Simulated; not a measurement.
`CO[SiH2]C#N` + CH₃OH → `CO[SiH2]OC` + `C#N` at 298.15 K and 1 bar (ligand exchange at the Si–C bond).

Gas-phase electronic energies from the program, PBE0-D4/def2-TZVP geometries. CCSD(T)/CBS is the MP2 limit (def2-TZVPP, def2-QZVPP) plus CCSD(T) − MP2 in def2-TZVPP, frozen cores. This one scheme is used for every species. One conformer a species, not always the lowest.

```tsv
species	CCSD(T)/CBS energy (Eh)	H − E (kJ/mol)	S (J/(mol·K))
`CO[SiH2]C#N`	-498.08666	200.2	345.9
CH₃OH	-115.61712	146.3	238.2
`CO[SiH2]OC`	-520.40828	292.5	364.6
`C#N`	-93.32098	52.4	201.2
```

H − E and S are ideal-gas, rigid-rotor, harmonic terms from PBE0-D4/def2-TZVP, for one conformer and one mirror image of each species. 1 Eh = 2625.50 kJ/mol, R = 8.31446 J/(mol·K).

Question: By hand: ΔE, ΔH, ΔS and ΔG.

Answer: ΔE = (-520.40828) + (-93.32098) − (-498.08666) − (-115.61712) = -0.02548 Eh = -66.9 kJ/mol. Δ(H − E) = 292.5 + 52.4 − 200.2 − 146.3 = -1.6, so ΔH = -68.5 kJ/mol. ΔS = 364.6 + 201.2 − 345.9 − 238.2 = -18.3 J/(mol·K). ΔG = -68.5 − 298.15 × (-18.3)/1000 = -63.0 kJ/mol.

Question: By hand: the equilibrium constant, and the temperature at which ΔG would vanish if ΔH and ΔS stayed fixed.

Answer: log₁₀ K = −ΔG/(RT ln 10) = 11.0. ΔG = 0 at ΔH/ΔS = 3743 K, far beyond where these terms or the molecules hold.

ΔH outweighs TΔS. A doubt of 5 kJ/mol in ΔE shifts log₁₀ K by 0.9 here. Other conformers and mirror images would add mixing entropy, several J/(mol·K) or more a flexible species. Modes under 60 cm⁻¹, often nearly free rotors, make the harmonic entropy too high. These are equilibria of isolated gas molecules and say nothing of rates. Largest T1 diagnostic: 0.014 (customary marks: 0.02 for closed shells, 0.045 for open ones).

Wall-clock times of runs on species here (3 to 13 atoms): PBE0-D4/def2-TZVPP single point (4 runs), 0.3 to 3.9 s each on 2 to 4 threads; MP2/def2-QZVPP single point (2 runs), 27 to 30 s each on 4 threads; CCSD(T)/def2-QZVPP single point (2 runs), 3.6 to 87 s each on 2 threads; PBE0-D4/def2-TZVP vibrational analysis (4 runs), 3.6 s to 3.4 min each on 2 to 4 threads. They ran on Arm Neoverse N1 or Intel Xeon Platinum 8259CL (where recorded). Some hosts were shared with other jobs. The program was a development build.
